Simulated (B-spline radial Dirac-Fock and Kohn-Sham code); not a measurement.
# Compton profile of Ds⁶⁶⁺

System: darmstadtium as Ds⁶⁶⁺ in the configuration [Kr] 4d8 (predicted ground configuration).

Input file task.json (cfg lists n, l and occupation; rrms is the nuclear radius in fm):

```json
{"items": [{
  "Z": 110,
  "q": 66,
  "cfg": [[1, 0, 2], [2, 0, 2], [2, 1, 6], [3, 0, 2], [3, 1, 6], [3, 2, 10], [4, 0, 2], [4, 1, 6], [4, 2, 8]],
  "A": 282,
  "rrms": 6.0522,
  "do": ["scatter"],
  "s": [0.0, 0.05, 0.1, 0.15, 0.2, 0.25, 0.3, 0.35, 0.4, 0.45, 0.5, 0.6, 0.7, 0.8, 0.9, 1.0, 1.1, 1.2, 1.4, 1.6, 1.8, 2.0, 2.5, 3.0, 3.5, 4.0, 5.0, 6.0],
  "pz": [0, 0.1, 0.2, 0.3, 0.4, 0.5, 0.6, 0.8, 1.0, 1.2, 1.4, 1.6, 1.8, 2.0, 2.5, 3.0, 4.0, 5.0, 7.0, 10.0, 15.0, 20.0, 30.0, 40.0, 60.0, 100.0],
  "hv_scatter": [1000, 8047.8, 17479.3, 50000, 100000, 200000, 500000, 1000000]
}]}
```

Run with: `python xray_run.py task.json out`

Level of theory: the impulse approximation on Dirac-Fock densities; a B-spline atomic structure program. pz is in atomic units of momentum; subshell profiles are per electron, for a selection of subshells; open shells are spread over both j values by their weights.

| pz | J total | J 2p3/2 | J 3d5/2 | J 4d3/2 | J 4d5/2 |
| --- | --- | --- | --- | --- | --- |
| 0 | 1.350 | 0.0123 | 0.0199 | 0.0389 | 0.0401 |
| 0.8 | 1.346 | 0.0123 | 0.0199 | 0.0389 | 0.0401 |
| 1 | 1.343 | 0.0123 | 0.0199 | 0.0389 | 0.0401 |
| 1.2 | 1.341 | 0.0123 | 0.0199 | 0.0389 | 0.0401 |
| 1.4 | 1.338 | 0.0123 | 0.0199 | 0.0389 | 0.0401 |
| 1.6 | 1.334 | 0.0123 | 0.0199 | 0.0389 | 0.0401 |
| 1.8 | 1.330 | 0.0123 | 0.0199 | 0.0389 | 0.0401 |
| 2 | 1.325 | 0.0123 | 0.0199 | 0.0389 | 0.0401 |
| 2.5 | 1.310 | 0.0123 | 0.0199 | 0.0389 | 0.0401 |
| 3 | 1.293 | 0.0123 | 0.0199 | 0.0389 | 0.0400 |
| 4 | 1.246 | 0.0123 | 0.0199 | 0.0387 | 0.0398 |
| 5 | 1.185 | 0.0123 | 0.0198 | 0.0381 | 0.0391 |
| 7 | 1.029 | 0.0123 | 0.0198 | 0.0349 | 0.0354 |
| 10 | 0.7713 | 0.0122 | 0.0194 | 0.0244 | 0.0238 |
| 15 | 0.4751 | 0.0118 | 0.0171 | 0.00721 | 0.00649 |
| 20 | 0.3251 | 0.0109 | 0.0129 | 0.00256 | 0.00264 |
| 30 | 0.1617 | 0.00813 | 0.00524 | 0.00204 | 0.00204 |
| 40 | 0.08517 | 0.00525 | 0.00171 | 0.000937 | 0.000829 |
| 60 | 0.02981 | 0.00177 | 0.000184 | 0.000128 | 9.40e-05 |
| 100 | 0.007782 | 0.000201 | 4.86e-06 | 4.57e-06 | 2.41e-06 |

J(0) = 1.350. The 4p3/2 subshell gives the largest part, 16 %.

Mean momentum ⟨p⟩ by subshell (a.u.): 1s1/2 167, 2s1/2 58.9, 2p1/2 75.1, 2p3/2 51.2, 3s1/2 28.0, 3p1/2 33.2, 3p3/2 26.3, 3d3/2 31.3, 3d5/2 29.7, 4s1/2 16.4, 4p1/2 18.4, 4p3/2 15.9, 4d3/2 18.0, 4d5/2 17.3.

Values without a named source are computed, but for edge energies of neutral atoms, which are taken from tables.
